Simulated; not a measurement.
Results of a calculation; reference values are marked as such.
Polarisability of the berkelium ion Bk3+, [Rn] 5f8, at imaginary frequency. Level of theory: scalar-relativistic Kohn-Sham, exchange-only LDA, spin-unpolarised, spherical densities, finite nucleus; Fermi nuclear charge, rms radius 5.82 fm (estimated from 0.836 A^(1/3) + 0.57 fm) (a radial shooting solver on a logarithmic mesh with Libxc functionals). Response by self-consistent Sternheimer equations with the Hartree and adiabatic exchange-only LDA kernel, the relativistic mass of each level held fixed and spin-orbit coupling left out.

| w (hartree) | alpha1(iw) (bohr^3) |
|---|---|
| 0.00266 | 8.371 |
| 0.0143 | 8.367 |
| 0.0360 | 8.346 |
| 0.0697 | 8.279 |
| 0.118 | 8.121 |
| 0.186 | 7.821 |
| 0.280 | 7.349 |
| 0.413 | 6.708 |
| 0.605 | 5.894 |
| 0.892 | 4.867 |
| 1.35 | 3.631 |
| 2.12 | 2.343 |
| 3.59 | 1.244 |
| 6.94 | 0.4878 |
| 17.5 | 0.1113 |

Static values: alpha1 = 8.371 bohr^3 (1.240 angstrom^3; uncoupled 18.70). C6 = 59.62, triple-dipole C9 = 331.0 atomic units. One-pole (London) frequency 4 C6 / (3 alpha1^2) = 1.134 hartree, against 1.116 for minus the highest occupied eigenvalue.

Cost: the run behind this took 1.3 s of wall time on one thread (processor not recorded).
